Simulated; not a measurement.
Correlation energies from several functionals, in hartree. Species: Rn [Rn]; Lr3+ [Rn] 5f14; Og [Rn] 5f14 6d10 7s2 7p6; Cr [Ar] 3d5 4s1; Mg2+ [Ne]. Method: non-relativistic Kohn-Sham, PBE, spin-polarised, spherical densities, point nucleus; computed with a radial shooting solver on a logarithmic mesh with Libxc functionals. Every spin shell is full or empty, so the densities are truly spherical. Functionals are evaluated on that one density, not self-consistently.

functional,Rn,Lr3+,Og,Cr,Mg2+
PW92,-8.9914,-10.980,-12.886,-1.9372,-0.81757
VWN5,-9.0269,-11.023,-12.934,-1.9469,-0.82176
Wigner,-4.6459,-5.4642,-6.4050,-1.1087,-0.52803
Chachiyo,-8.8947,-10.871,-12.761,-1.9004,-0.80223
PBEsol,-5.9524,-7.3619,-8.7232,-1.1357,-0.44008
LYP,-4.6683,-5.6298,-6.5808,-1.0081,-0.41156
PW91,-5.7063,-7.0802,-8.3903,-1.0736,-0.41169
AM05,-8.4811,-10.408,-12.236,-1.7754,-0.73706
TPSS,-5.3212,-6.6163,-7.8527,-0.98359,-0.37715
revTPSS,-5.3668,-6.6601,-7.9072,-1.0024,-0.38676
r2SCAN,-5.3655,-6.6789,-7.9113,-1.0007,-0.36766
B95,-6.6063,-8.2989,-9.8547,-1.1539,-0.43463
Tao-Mo,-5.2043,-6.5038,-7.7220,-0.92415,-0.33765

Time and hardware: 5 timed runs behind this needed 0.12 to 0.41 s of wall time each (median 0.32 s), on one thread (processor not recorded).
